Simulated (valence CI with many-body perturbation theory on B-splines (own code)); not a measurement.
# Missing levels of Ra56+

Computed by valence CI with perturbative core correlation (CI+MBPT): four valence electrons over a frozen Dirac-Fock core [Ar] 3d10, radial functions for each j: 11 s, 11 p, 10 d, 8 f, 5 g, 2 h, with the one-electron correlation potential Σ1 (screened to all orders), the two-electron term Σ2, the three-electron term Σ3, Breit, model QED; selected single and double excitations, second order for the rest, scaled by the run's own slope (own B-spline code, finite nucleus).

No measured spectrum was set against this ion. As an estimate, large intervals hold to a few tenths of a per cent, small ones and those within an open d or f shell to about a per cent. Among the levels kept, up to 450 cm⁻¹ of a level comes from second order outside the variational space, and about a tenth of that is noise between levels of different J, which matters for small intervals.

| Level | E (eV) |
| --- | --- |
| (4s^2 4p1/2^2) J=0 | 0.00 |
| (4s^2 4p1/2 4p3/2) J=1 | 238.80 |
| (4s^2 4p1/2 4p3/2) J=2 | 244.25 |
| (4s 4p1/2^2 4p3/2) J=2 | 373.45 |
| (4s 4p1/2^2 4p3/2) J=1 | 392.08 |
| (4s^2 4p1/2 4d3/2) J=2 | 442.06 |
| (4s^2 4p1/2 4d3/2) J=1 | 466.45 |
| (4s^2 4p3/2^2) J=2 | 487.26 |
| (4s^2 4p3/2^2) J=0 | ? |
| (4s^2 4p1/2 4d5/2) J=2 | 505.07 |
| (4s^2 4p1/2 4d5/2) J=3 | ? |
| (4s 4p1/2^2 4d3/2) J=1 | 578.26 |
| (4s 4p1/2^2 4d3/2) J=2 | ? |
| (4s 4p1/2 4p3/2^2) J=2 [a] | 607.07 |
| (4s 4p1/2 4p3/2^2) J=3 | ? |
| (4s 4p1/2 4p3/2^2) J=0 | ? |
| (4s 4p1/2 4p3/2^2) J=1 [a] | ? |
| (4s 4p1/2 4p3/2^2) J=2 [b] | 637.65 |
| (4s 4p1/2^2 4d5/2) J=3 | 637.91 |
| (4s 4p1/2 4p3/2^2) J=1 [b] | 639.52 |

Levels are named by their leading jj configuration (3d3/2^4 stands for four electrons in 3d with j = 3/2), which in mixed levels can hold well under half, so a name can repeat and another be missing. Letters in brackets count levels of one name in rising energy.

**Question.** The levels stand in rising order. What does the calculation give for the missing energies?

**Answer.** (4s^2 4p3/2^2) J=0 499.04; (4s^2 4p1/2 4d5/2) J=3 506.28; (4s 4p1/2^2 4d3/2) J=2 583.25; (4s 4p1/2 4p3/2^2) J=3 618.60; (4s 4p1/2 4p3/2^2) J=0 625.92; (4s 4p1/2 4p3/2^2) J=1 [a] 635.75.

The calculation behind this took 2.5 min (wall time) on one thread of Arm Neoverse V1. The host was shared with other jobs, which can slow a run.
